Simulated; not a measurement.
C₂₄H₃₄N, relaxed as a doublet with UKS r2SCAN-D4/def2-SVP, starting from a model built from a lattice or polyhedron. Force threshold 0.03 eV/Å.

Single mean-field runs in def2-SVP are fitted with def2-universal-jkfit. The relaxation made no stability test and no search for a lower SCF solution.

Start:

```xyz
59

C    -1.1555   -0.7537   -1.3369
C    -1.1296   -3.2513    1.2122
C    -1.4172    1.7517   -1.3746
C    -1.3533   -0.7496    1.1715
C     0.5741    0.6676   -2.4930
C     0.6441   -1.8251    0.0617
C     0.3246    3.1711   -2.5232
C     0.1309    3.1927    0.0186
C     2.0935    2.0829   -1.1314
C     0.1812    0.6945    2.5476
C     2.2143   -0.3943    1.4291
C     0.4662   -1.8116    2.5943
C    -2.1728    0.3866   -1.4520
C    -0.1715   -0.6839   -2.5572
C    -0.4236    1.8224   -2.5828
C    -2.1165   -2.0823    1.1080
C    -0.1175   -3.1660    0.0250
N    -0.3875   -0.6515   -0.0215
C    -0.3079   -3.1777    2.5257
C    -0.6208    1.8364   -0.0738
C    -0.5722   -0.6351    2.4839
C     1.3532    0.7670   -1.1629
C     1.4224   -1.7075    1.3808
C     1.1225    3.2878   -1.1833
C     1.1582    0.7806    1.3653
H    -1.6770   -1.6858   -1.4042
H    -1.6408   -4.2068    1.1666
H    -2.1081    2.5611   -1.4741
H    -2.0515    0.0861    1.1057
H     1.2721    0.7220   -3.3061
H     1.3358   -1.7676   -0.7643
H    -0.3762    4.0249   -2.5937
H     1.0213    3.2470   -3.3655
H    -0.5620    3.9899   -0.0630
H     0.6835    3.2513    0.9421
H     2.8252    2.1692   -1.9622
H     2.7056    2.1811   -0.1856
H    -0.5151    1.4998    2.4903
H     0.7373    0.7701    3.4636
H     2.8778   -0.3500    0.6086
H     2.7549   -0.3104    2.3292
H     0.9901   -1.7088    3.5222
H    -2.7373    0.3526   -2.3678
H    -2.8629    0.3398   -0.6039
H    -0.7310   -0.7412   -3.4643
H     0.5182   -1.4883   -2.4913
H    -0.9715    1.7638   -3.5227
H    -2.6451   -2.1533    0.1860
H    -2.7974   -2.1463    1.9373
H    -0.6684   -3.2244   -0.9249
H     0.5941   -3.9823    0.0557
H    -1.0236   -3.2375    3.3690
H     0.3641   -3.9511    2.5639
H    -1.3126    1.8016    0.7800
H    -1.2699   -0.7111    3.3313
H     2.0820   -0.0341   -1.0746
H     2.1177   -2.5501    1.4480
H     1.6544    4.2088   -1.1551
H     1.6766    1.7283    1.3927
```

Task: Estimate the energy that the relaxation releases and the steps that it takes.

Result: 559.0 kJ/mol, in 12 steps; 74 s on 4 threads of AMD EPYC 7R13 on a shared host and a share (37 GiB) of an NVIDIA H100 80GB HBM3. No frequencies were taken in this run, so the end may be a saddle point.

Task: Does the start keep its bonding?

Result: Bonds formed: C20–C22 (atoms count from 1).

Task: Predict the relaxed structure.

Result: 
Cartesian coordinates in Å:
```
C -1.007 -0.649 -1.161
C -1.214 -3.483 1.206
C -1.236 1.917 -1.447
C -1.352 -0.982 1.276
C 0.607 0.901 -2.469
C 0.552 -1.998 0.228
C 0.144 3.330 -3.042
C 0.248 3.717 -0.559
C 2.092 2.699 -1.582
C 0.136 0.337 2.913
C 2.190 -0.762 1.787
C 0.311 -2.177 2.711
C -1.941 0.575 -1.225
C 0.008 -0.501 -2.310
C -0.483 1.941 -2.790
C -2.174 -2.284 1.162
C -0.189 -3.342 0.069
N -0.381 -0.852 0.169
C -0.474 -3.484 2.552
C -0.063 2.208 -0.482
C -0.631 -0.964 2.640
C 1.187 1.518 -1.175
C 1.322 -2.008 1.565
C 1.044 3.782 -1.869
C 1.399 0.453 2.131
H -1.634 -1.532 -1.413
H -1.780 -4.425 1.090
H -1.996 2.718 -1.393
H -2.025 -0.112 1.254
H 1.376 0.858 -3.261
H 1.298 -1.882 -0.573
H -0.661 4.071 -3.199
H 0.736 3.301 -3.974
H -0.664 4.337 -0.560
H 0.877 4.048 0.285
H 2.735 2.461 -2.445
H 2.748 3.016 -0.753
H -0.519 1.210 2.728
H 0.353 0.369 4.006
H 2.824 -0.578 0.899
H 2.908 -1.002 2.606
H 0.846 -2.175 3.681
H -2.625 0.409 -2.077
H -2.592 0.633 -0.340
H -0.533 -0.742 -3.243
H 0.810 -1.251 -2.241
H -1.120 1.646 -3.645
H -2.763 -2.292 0.229
H -2.899 -2.340 1.994
H -0.690 -3.396 -0.913
H 0.537 -4.174 0.099
H -1.196 -3.594 3.381
H 0.215 -4.346 2.606
H -0.243 1.838 0.536
H -1.417 -1.071 3.410
H 1.677 0.779 -0.527
H 1.986 -2.892 1.536
H 1.478 4.776 -2.075
H 1.854 1.440 1.997
```
Bond lengths: 29 × C–C 1.49 to 1.59 Å; 3 × C–N 1.48 Å; 34 × C–H 1.10 to 1.12 Å.
